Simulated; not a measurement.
A set of 12 reactions (isomerisation), with CCSD(T)/CBS values in kJ/mol:

| reaction | ΔE |
| --- | --- |
| `CC1(C)COC1=O` → `CC(=O)CC(C)=O` | -12.9 |
| `CCC#CCCC` → `CC#CCCCC` | -1.1 |
| `CCC#CCCC` → `C=C1CCCCC1` | -124.7 |
| `C=C(C)CCC` → `CC/C=C\CC` | 9.2 |
| `N/C([SiH3])=C\O` → `C1CO[SiH2]N1` | -201.8 |
| `CCCBO` → `BC(C)CO` | 230.2 |
| `ClC[SiH2][GaH2]` → `Cl[SiH2][CH2][GaH2]` | -167.5 |
| `FC[SiH]1CC1` → `CC(C)[Si]F` | -186.1 |
| `C=C(C)CCC` → `C=CCC(C)C` | 8.8 |
| `CCC#CCCC` → `C1C[C@H]2CC[C@@H]1C2` | -152.0 |
| `C[SiH2]OCO` → `C[SiH2]C(O)O` | 117.2 |
| `FC1N=C[SiH2]O1` → `CO[SiH](F)C#N` | -245.0 |

Isolated molecules relaxed with PBE0-D4/def2-TZVP; ΔE leaves out vibrations. CCSD(T)/CBS is the MP2 limit (def2-TZVPP, def2-QZVPP) plus CCSD(T) − MP2 in def2-TZVPP, frozen cores. Double bonds are as drawn, so ΔE can hold a change between cis and trans. Functionals use def2-TZVPP. B3LYP here is the variant with VWN-RPA as its local correlation; programs differ in this. For Ga outer-core shells are correlated without core-valence functions, which leaves a few kJ/mol of doubt a bond. Scalar relativity is left out up to krypton. One conformer a species, not always the lowest. Close contacts that the SMILES don't draw, and that count in the energies: O···B 1.76 Å in `BC(C)CO`; Ga···Cl 2.76 Å in `ClC[SiH2][GaH2]`; Ga···Cl 2.78 Å in `Cl[SiH2][CH2][GaH2]`.

Problem. Give the mean, mean absolute and largest difference (level minus CCSD(T)/CBS, kJ/mol) for: r2SCAN-D4, PBE0-D4, ωB97X-V, B2PLYP, PBE, r2SCAN, PBE0, B3LYP, HF/def2-TZVPP, CCSD/def2-TZVPP, HF/def2-QZVPP, SCS-MP2/def2-QZVPP, MP2/CBS(def2), CCSD/CBS(def2). (Best estimate.)

Solution. Computed: 
```csv
level,mean,mean absolute,largest
r2SCAN-D4,5.1,6.9,27.0
PBE0-D4,3.8,12.4,43.8
ωB97X-V,1.2,8.2,26.5
B2PLYP,4.6,7.5,29.0
PBE,9.9,14.6,43.3
r2SCAN,5.6,7.0,27.7
PBE0,5.6,11.0,42.0
B3LYP,8.9,12.4,48.4
HF/def2-TZVPP,3.9,15.8,46.7
CCSD/def2-TZVPP,-0.7,1.5,-4.6
HF/def2-QZVPP,3.6,16.6,47.5
SCS-MP2/def2-QZVPP,-0.9,5.7,-22.8
MP2/CBS(def2),-2.2,5.6,-17.1
CCSD/CBS(def2),-0.7,2.6,-7.3
```

The largest T1 diagnostic in the set is 0.015, for `CC(=O)CC(C)=O` (customary mark 0.02).

CCSD(T)/CBS is a level of theory with its own doubt, and the functionals carry their triple-zeta basis error, so these figures describe this set and don't rank the functionals.

Wall-clock times of runs on species here (10 to 19 atoms): PBE0-D4/def2-TZVPP single point (21 runs), 1.9 to 13 s each on 2 to 8 threads, plus one NVIDIA H100 GPU for 8 of the runs; wB97X-V/def2-TZVPP single point (21 runs), 4.1 to 31 s each on 2 to 8 threads, plus one NVIDIA H100 GPU for 8 of the runs; PBE0-D4/def2-TZVP relaxation (21 runs), 11 to 47 s each on 2 to 8 threads, plus one NVIDIA H100 GPU for 8 of the runs; PBE0-D4/def2-TZVP vibrational analysis (5 runs), 79 s to 3.7 min each on 4 to 8 threads. They ran on various AMD EPYC, Arm Neoverse and Intel Xeon processors. The hosts and some GPUs were shared, and the program was a development build.
